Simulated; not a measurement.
A set of 12 reactions (isomerisation), with CCSD(T)/CBS values in kJ/mol:

| reaction | ΔE |
| --- | --- |
| `[SiH3][GeH2][CH2]S` → `[SiH3][CH2][GeH2][SH]` | -91.1 |
| `OC[SiH2]CCl` → `C[Si](C)(O)Cl` | -410.9 |
| `[SiH3]/C=C(\[SiH3])Cl` → `[SiH3]C1(Cl)C[SiH2]1` | 35.8 |
| `C/C(Cl)=C\O` → `C/C=C(\O)Cl` | -6.5 |
| `C[BH][GaH2]` → `B[CH2][GaH2]` | -39.6 |
| `N=CC(O)=C[SiH3]` → `C[SiH2]C1N=CO1` | 23.8 |
| `O[SiH2][SiH2][ZnH]` → `O[SiH2][Zn][SiH3]` | -7.0 |
| `O=[C]([SiH3])[SnH3]` → `[SnH3][SiH]1CO1` | -80.8 |
| `C=C([SiH3])CF` → `C[C@@H]1C[Si@@H]1F` | -165.3 |
| `C/C(Cl)=C\O` → `C=C(Cl)OC` | 49.4 |
| `N[SiH](O)[SiH2]F` → `N[SiH](F)[SiH2]O` | -4.9 |
| `C[SiH](S)N[SiH3]` → `N[SiH2]CS[SiH3]` | 128.2 |

Calculated with an electronic-structure code (gas phase, PBE0-D4/def2-TZVP geometries, no zero-point term in ΔE). CBS: MP2 limit from def2 TZ/QZ plus the TZ coupled-cluster correction, frozen cores. Double bonds are as drawn, so ΔE can hold a change between cis and trans. Functionals use def2-TZVPP. B3LYP here is the variant with VWN-RPA as its local correlation; programs differ in this. def2 core potentials past Kr. For Ga, Ge, Sn outer-core shells are correlated without core-valence functions, which leaves a few kJ/mol of doubt a bond. Scalar relativity is left out up to krypton. One conformer a species, not always the lowest.

Q: Give the mean, mean absolute and largest difference (level minus CCSD(T)/CBS, kJ/mol) for: PBE-D4, PBE0-D4, B3LYP-D4, B2PLYP, PBE, r2SCAN, PBE0, HF/def2-TZVPP, MP2/def2-TZVPP, SCS-MP2/def2-TZVPP, CCSD(T)/def2-TZVPP, HF/def2-QZVPP, SCS-MP2/def2-QZVPP, MP2/CBS(def2). (An estimate is asked.)

A: The calculation gave: 
```csv
level,mean,mean absolute,largest
PBE-D4,2.7,6.3,23.9
PBE0-D4,-0.8,5.1,-11.4
B3LYP-D4,5.6,6.9,17.8
B2PLYP,1.9,3.4,10.5
PBE,2.3,6.4,24.5
r2SCAN,-1.0,2.6,-5.2
PBE0,-1.1,5.2,11.0
HF/def2-TZVPP,6.2,11.8,30.2
MP2/def2-TZVPP,-4.7,6.0,-13.4
SCS-MP2/def2-TZVPP,-0.7,3.1,6.7
CCSD(T)/def2-TZVPP,1.7,2.8,7.5
HF/def2-QZVPP,5.9,11.6,28.0
SCS-MP2/def2-QZVPP,-1.7,2.5,-5.7
MP2/CBS(def2),-6.4,7.3,-19.7
```

The largest T1 diagnostic in the set is 0.016, for `O=[C]([SiH3])[SnH3]` (customary mark 0.02).

CCSD(T)/CBS is a level of theory with its own doubt, and the functionals carry their triple-zeta basis error, so these figures describe this set and don't rank the functionals.

Wall times of runs on species here (9 to 14 atoms): PBE-D4/def2-TZVPP single point (23 runs), 1.7 to 5.5 s each on 2 to 4 threads, plus one NVIDIA H100 GPU for 2 of the runs; B3LYP-D4/def2-TZVPP single point (23 runs), 2 to 11 s each on 2 to 4 threads, plus one NVIDIA H100 GPU for 2 of the runs; PBE0-D4/def2-TZVP relaxation (23 runs), 14 to 82 s each on 2 to 4 threads, plus one NVIDIA H100 GPU for 2 of the runs; PBE0-D4/def2-TZVP vibrational analysis (12 runs), 79 s to 9.8 min each on 2 to 4 threads. They ran on various AMD EPYC, Arm Neoverse and Intel Xeon processors (where recorded). Some hosts and some GPUs were shared with other jobs. The program was a development build.
